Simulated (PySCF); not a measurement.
17O shieldings along a series

GIAO PBE0/pcSseg-1 on GFN2-xTB geometries (PySCF, gas phase, non-relativistic):

```csv
SMILES,IAO charge (e) of O,σ(O) (ppm)
OCCC1=C(C[SiH3])[SiH2][SiH2]1,-0.550,301.5
CC#CC1=C(CCO)[SiH2][SiH2]1,-0.527,282.7
OCCC1=C[SiH2][SiH2]1,-0.549,300.6
N#CCC1=C(CCO)[SiH2][SiH2]1,-0.544,293.2
OCCC1=C(C(Cl)Cl)[SiH2][SiH2]1,-0.531,295.0
CC1=C(CCO)[SiH2][SiH2]1,-0.525,279.0
C=NC1=C(CCO)[SiH2][SiH2]1,-0.524,281.5
N#CC1=C(CCO)[SiH2][SiH2]1,-0.524,284.1
OCCC1=C(CF)[SiH2][SiH2]1,-0.549,300.3
C=CC1=C(CCO)[SiH2][SiH2]1,-0.524,282.8
```

(1) Fit σ(O) as a line in the IAO charge of O. How well does it hold?

(2) A further member, `OCCC1=C(CCl)[SiH2][SiH2]1`, has x = -0.547. What does the line predict, and what does the calculation give?

## Answers

(1) σ = -89.4 − 709.7 x, with x in e; correlation -0.93, rms deviation 3.1 ppm, largest 7.6 ppm at `OCCC1=C(C(Cl)Cl)[SiH2][SiH2]1`. A charge says how many electrons sit at the atom, not how easily they circulate, so such a line holds only within like compounds.

(2) The line gives 298.8 ppm; the calculation 293.6 ppm, a difference of -5.2 ppm, outside the usual scatter of the fit.

Cost: 11 timed runs behind this (PBE0/pcSseg-1 NMR shielding; inputs of 17 to 23 atoms) took 52 s to 2 min of wall time each (median 99 s), on one thread of Arm Neoverse N1. The hosts were shared with other jobs.
